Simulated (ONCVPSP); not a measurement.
Scattering properties, ONCV potential for U (Z = 92)

ONCVPSP 4.0.1 input, shortened (lines: element, Z, core and valence counts, functional; n l f; lmax; l rc ep ncon nbas qcut; lloc lpopt rc5 dvloc0; l nproj debl; icmod fcfact rcfact), PBEsol, scalar-relativistic:

```
  U 92.00   13    5  -116133      upf
    1    0    2.00
    2    0    2.00
    2    1    6.00
    3    0    2.00
    3    1    6.00
    3    2   10.00
    4    0    2.00
    4    1    6.00
    4    2   10.00
    4    3   14.00
    5    0    2.00
    5    1    6.00
    5    2   10.00
    5    3    3.00
    6    0    2.00
    6    1    6.00
    6    2    1.00
    7    0    2.00
    3
    0    2.50    0.00    4    7    5.20
    1    2.20    0.00    4    8    6.30
    2    4.00    0.00    4    9    3.70
    3    2.05    0.00    4    9    7.70
    4    5    1.80    0.00
    0    2    3.00
    1    2    1.30
    2    2    1.60
    3    2    3.50
    2    0.15    1.05
```

The phase is arctan(r·R′/R) of the radial function R(r), unwrapped; energies in Ha, scanned from -3 to 5 Ha. A pole is an energy at which the radial function vanishes at the test radius. The pseudo phase is shifted by a multiple of π to meet the all-electron one at the reference energy, and phase errors are pseudo minus all-electron; the curves can meet again beyond the range given. Levels narrower than the energy grid can be missing from the lists of poles.

| channel | radius (bohr) | reference energy (Ha) | poles, all-electron | poles, pseudo | unbroken range about the reference energy with phases within 0.05 rad | phase error 1 Ha above the reference energy (rad) |
| --- | --- | --- | --- | --- | --- | --- |
| s | 2.53 | -0.16 | -1.63, 2.64 | -1.63, 1.99, 2.80 | below 1.9 | -0.003 |
| p | 2.24 | -0.85 | -0.08 | -0.08 | the whole range | -0.000 |
| d | 4.07 | -0.09 | 0.06, 1.47, 3.75 | 0.06, 1.47, 4.04 | below 2.3 | +0.001 |
| f | 2.08 | -0.12 | 0.24 | 0.24 | the whole range | +0.004 |

Note: no bound ghost flagged; GHOST(+) flagged for s at 57.1 eV, p at 151.8 eV, d at 237.7 eV.

Phases in the p channel:

```csv
E (Ha),all-electron,pseudo
-2.98,1.267,1.267
-2.76,1.238,1.238
-2.54,1.200,1.200
-2.32,1.147,1.147
-2.10,1.068,1.068
-1.88,0.939,0.939
-1.66,0.697,0.696
-1.44,0.191,0.191
-1.22,-0.558,-0.559
-1.00,-1.049,-1.049
-0.78,-1.287,-1.287
-0.56,-1.417,-1.417
-0.34,-1.500,-1.501
-0.12,-1.561,-1.561
0.10,-1.609,-1.609
0.32,-1.652,-1.652
0.54,-1.693,-1.693
0.76,-1.736,-1.736
0.98,-1.784,-1.784
1.20,-1.843,-1.843
1.42,-1.921,-1.922
1.64,-2.035,-2.038
1.86,-2.222,-2.229
2.08,-2.561,-2.580
2.30,-3.135,-3.175
2.52,-3.721,-3.761
2.74,-4.071,-4.101
2.96,-4.261,-4.285
3.18,-4.375,-4.395
3.40,-4.449,-4.468
3.62,-4.502,-4.521
3.84,-4.542,-4.561
4.06,-4.573,-4.593
4.28,-4.598,-4.621
4.50,-4.619,-4.646
4.72,-4.637,-4.670
4.94,-4.653,-4.695
```

The phases are scanned on a grid, which can step over a narrow ghost, so a range of agreement may be shorter than given.

Run time: the ONCVPSP run behind this took 7.6 s of wall time on one thread (processor not recorded).
